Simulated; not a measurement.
The numbers below are computed, except where a source is named.
Isoelectronic series with 7 electrons, each ion in its NIST ground configuration. Code: a radial shooting solver on a logarithmic mesh with Libxc functionals. Model: scalar-relativistic Kohn-Sham, r2SCAN, spin-polarised, spherical densities, finite nucleus; open shells are filled with parallel spins first (spin-orbit coupling, left out, can overturn this in heavy ions); meta-GGA in the generalised Kohn-Sham scheme; Fermi nuclear charge, rms radius of each element as measured or else 0.836 A^(1/3) + 0.57 fm. Total energies (hartree) and orbital eigenvalues (hartree) (* marks an orbital that is empty in some or all of the ions):

ion,configuration,E (hartree),2p down*,2p up,2s down,2s up
N,[He] 2s2 2p3,-54.61627,-0.11558,-0.32672,-0.55926,-0.78574
Mg5+,[He] 2s2 2p3,-187.37734,-5.68945,-6.28288,-6.92616,-7.44549
Cl10+,[He] 2s2 2p3,-402.26725,-17.59819,-18.56896,-19.67042,-20.47074
Ti15+,[He] 2s2 2p3,-700.07514,-35.81848,-37.16688,-38.81323,-39.89432
Co20+,[He] 2s2 2p3,-1081.98062,-60.38660,-62.11349,-64.45788,-65.82226
Ge25+,[He] 2s2 2p3,-1549.53065,-91.35915,-93.46573,-96.75049,-98.40217
Rb30+,[He] 2s2 2p3,-2104.66702,-128.8090,-131.2967,-135.8795,-137.8236
Mo35+,[He] 2s2 2p3,-2749.76067,-172.8244,-175.6950,-182.0790,-184.3221
Ag40+,[He] 2s2 2p3,-3487.67108,-223.5093,-226.7647,-235.6356,-238.1849
Te45+,[He] 2s2 2p3,-4321.80117,-280.9831,-284.6256,-296.8946,-299.7590
La50+,[He] 2s2 2p3,-5256.2062,-345.3817,-349.4137,-366.2723,-369.4618
Sm55+,[He] 2s2 2p3,-6295.6506,-416.8577,-421.2820,-444.2660,-447.7921
Ho60+,[He] 2s2 2p3,-7445.8523,-495.5810,-500.4006,-531.4767,-535.3526
Hf65+,[He] 2s2 2p3,-8713.5361,-581.7403,-586.9585,-628.6247,-632.8652
Ir70+,[He] 2s2 2p3,-10106.8569,-675.5431,-681.1634,-736.5903,-741.2123
Pb75+,[He] 2s2 2p3,-11635.4459,-777.2180,-783.2444,-856.4366,-861.4596
Fr80+,[He] 2s2 2p3,-13310.8517,-887.0152,-893.4524,-989.4633,-994.9089

Time and hardware: 17 timed runs behind this took 0.09 to 0.15 s of wall time each (median 0.1 s), on one thread (processor not recorded).
